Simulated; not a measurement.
System: C$_{3}$H$_{4}$NSSi, net charge 0, doublet state. It need not be the lowest isomer of its formula. 
Geometry from a B3LYP-D3(BJ)/def2-TZVP optimisation:
SMILES: [c]1cnc(s1)[SiH3]
```xyz
10

Si    -2.1006    -0.4929     0.1491
C     -0.2501    -0.2439     0.0113
N      0.6138    -1.2258    -0.0915
C      1.9154    -0.7924    -0.1794
C      2.0062     0.5581    -0.1393
S      0.5060     1.3426     0.0069
H     -2.7212     0.8476     0.2451
H     -2.6025    -1.1966    -1.0503
H     -2.4116    -1.2810     1.3607
H      2.7227    -1.5015    -0.2681
```
Charge 0, spin multiplicity 2.

Basis-set convergence of Hartree-Fock and CCSD(T) correlation energies (hartree) with the program. Cores are frozen in the correlated levels unless marked. UHF or UKS for open shells. Spin-orbit coupling is left out. No relativistic terms.

The UHF reference is spin-contaminated (<S^2> 0.42 over the pure value in the largest basis). 

```json
[
 {"basis": "cc-pV(D+d)Z", "functions": "122", "E(HF)": "-856.77583", "E(corr, CCSD(T))": "-0.83427"},
 {"basis": "cc-pV(T+d)Z", "functions": "254", "E(HF)": "-856.84489", "E(corr, CCSD(T))": "-1.01667"},
 {"basis": "cc-pV(Q+d)Z", "functions": "468", "E(HF)": "-856.86320", "E(corr, CCSD(T))": "-1.07632"}
]
```

Extrapolating the two largest sets (X = 3 and 4) as X^-3: E(corr) = (64·(-1.07632) - 27·(-1.01667))/37 = -1.1198 Eh, an estimate of the basis-set limit. The largest set recovers 96.1 % of it, the smallest 74.5 %.
